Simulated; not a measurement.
C3H3F, SMILES `C=C[C]F` (charge 0, multiplicity 3).

Cartesian coordinates (Å):
```xyz
7

C      0.9312    -0.0553     0.1503
C     -0.2767     0.5390    -0.1384
C     -1.4774    -0.1171    -0.2005
F     -1.6919    -1.3886    -0.0028
H      1.0032    -1.1161     0.3514
H      1.8371     0.5341     0.1792
H     -0.3254     1.6039    -0.3393
```
Charge 0, spin multiplicity 3.

Question: Give the CASSCF energy and the corrected energy for frozen-core fic-MRCISD+Q@CASSCF(2e,2o)/cc-pVTZ // PBE0-D3(BJ)/def2-TZVP run with an electronic-structure code.

Answer: 
```yaml
CASSCF energy: -214.7320 Ha
corrected_energy: -215.4431 Ha
weight_of_the_reference: 0.870
```
